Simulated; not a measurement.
The numbers below are computed, except where a source is named.
All-electron atom: Es+ in [Rn] 5f11 7s1 (the NIST ground configuration).

Code: a radial shooting solver on a logarithmic mesh with Libxc functionals. Model: scalar-relativistic Kohn-Sham, LDA (Slater exchange, Perdew-Wang correlation), spin-polarised, spherical densities, finite nucleus; open shells are filled with parallel spins first (spin-orbit coupling, left out, can overturn this in heavy ions); Fermi nuclear charge, rms radius 5.85 fm (estimated from 0.836 A^(1/3) + 0.57 fm).

Energy parts (eV):
part                       energy
total                  -919148.67
kinetic                1116529.65
electron-nucleus      -2359565.03
Hartree                 338142.48
exchange-correlation    -14255.77

Orbitals (lengths in bohr, moments of r in powers of bohr):
orbital  occ.  eigenvalue (eV)      <r>      <r^2>
1s up       1        -138893.9  0.01221  0.0002116
1s down     1        -138893.8  0.01221  0.0002116
2s up       1        -26736.59  0.05118   0.003129
2s down     1        -26736.56  0.05118   0.003129
2p up       3        -21605.13  0.04874   0.002918
2p down     3        -21605.10  0.04874   0.002918
3s up       1        -6910.196   0.1323    0.02008
3s down     1        -6909.803   0.1323    0.02007
3p up       3        -5509.483   0.1382    0.02220
3p down     3        -5509.070   0.1382    0.02220
3d up       5        -4425.666   0.1262    0.01861
3d down     5        -4425.328   0.1262    0.01861
4s up       1        -1836.752   0.2843    0.09120
4s down     1        -1836.459   0.2843    0.09120
4p up       3        -1380.438   0.3095     0.1087
4p down     3        -1380.164   0.3095     0.1087
4d up       5        -968.0169   0.3199     0.1176
4d down     5        -967.7147   0.3199     0.1176
4f up       7        -547.9617   0.3101     0.1118
4f down     7        -547.5461   0.3101     0.1117
5s up       1        -425.8491   0.5778     0.3732
5s down     1        -424.6287   0.5773     0.3726
5p up       3        -279.5392   0.6550     0.4816
5p down     3        -278.0409   0.6544     0.4807
5d up       5        -139.0351   0.7581     0.6529
5d down     5        -137.3335   0.7576     0.6521
5f up       7         -12.2105    1.148      1.646
5f down     4         -10.5790    1.162      1.697
6s up       1         -65.6882    1.275      1.818
6s down     1         -64.1849    1.279      1.831
6p up       3         -32.0796    1.627      2.991
6p down     3         -30.9171    1.634      3.018
7s up       1         -10.0970    3.469      13.49
7s down     0          -9.2078    3.529      14.02

The highest occupied level is 7s up at -10.097 eV. For comparison, the ionisation energy in NIST's Atomic Spectra Database is 12.2 eV (semi-empirical). In exact Kohn-Sham theory the highest level is minus the ionisation energy, but local and semilocal functionals leave it too shallow, through self-interaction and a potential that decays too fast; potentials with the right tail come closer. The electron density at the nucleus is 1.25e+07 e/bohr^3 (large components only). Spin moment in Bohr magnetons: 4. The spin density at the nucleus is 300.9 e/bohr^3 (1s 0.9, 2s -2.4, 3s -10.9, 4s 7.8, 5s -38.9, 6s 31.6, 7s 312.9). The density falls to 0.001 e/bohr^3 at r = 4.36 bohr.

Timing: the run behind this took 0.27 s of wall time on one thread (processor not recorded).
